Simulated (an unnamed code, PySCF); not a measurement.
B(CCH)(Me)(OMe) (C₄H₇BO), SMILES C(B(C)OC)#C. Atoms are numbered in the order given.

```xyz
13

B     -0.0320     0.0509     0.2077
C      0.6872     1.4179     0.1571
C      1.2426     2.5009     0.1724
H      1.7357     3.4564     0.1735
C     -0.6425    -0.4332     1.5768
H     -1.1442    -1.4106     1.5665
H     -1.3623     0.3213     1.9363
H      0.1562    -0.4622     2.3367
O     -0.0716    -0.6231    -0.9630
C     -0.6590    -1.8744    -1.1858
H     -1.4373    -1.7760    -1.9585
H      0.1068    -2.5715    -1.5597
H     -1.1138    -2.3028    -0.2796
```
Charge 0, spin multiplicity 1.

Geometry: PBE0-D3(BJ)/def2-SVP. This is a generated structure with no PubChem entry under its InChIKey; it may be hypothetical. Other conformers were not sampled.

Two levels are set side by side: PBE-D3(BJ)/def2-SVP (unnamed code) and PBE0-D3(BJ)/def2-SVP (unnamed code). Each level has its own optimised geometry; the coordinates shown are those of the second. Frequencies come from the Hessian of PySCF at each geometry. Differences are taken from unrounded values.

| quantity | PBE0-D3(BJ) | PBE-D3(BJ) | PBE-D3(BJ) minus PBE0-D3(BJ) |
|---|---|---|---|
| mean bond length (Å) | 1.231 | 1.240 | 0.009 |
| bond B1–C2 (Å) | 1.546 | 1.545 | 0.000 |
| bond B1–C5 (Å) | 1.575 | 1.582 | 0.007 |
| bond B1–O9 (Å) | 1.351 | 1.365 | 0.014 |
| bond C2–C3 (Å) | 1.217 | 1.229 | 0.012 |
| bond O9–C10 (Å) | 1.400 | 1.414 | 0.014 |
| bond C3–H4 (Å) | 1.075 | 1.082 | 0.007 |
| bond C5–H6 (Å) | 1.099 | 1.107 | 0.008 |
| bond C5–H7 (Å) | 1.103 | 1.111 | 0.008 |
| bond C5–H8 (Å) | 1.103 | 1.111 | 0.008 |
| bond C10–H11 (Å) | 1.101 | 1.110 | 0.009 |
| bond C10–H12 (Å) | 1.101 | 1.110 | 0.009 |
| bond C10–H13 (Å) | 1.101 | 1.110 | 0.009 |
| highest harmonic wavenumber (cm⁻¹) | 3479 | 3395 | -84 |
| mean harmonic wavenumber (cm⁻¹) | 1370 | 1324 | -46 |
| zero-point energy (kcal/mol) | 64.63 | 62.48 | -2.15 |

Exact exchange shortens and stiffens bonds; PBE has none. Differences between two approximate levels are no errors against the true value.
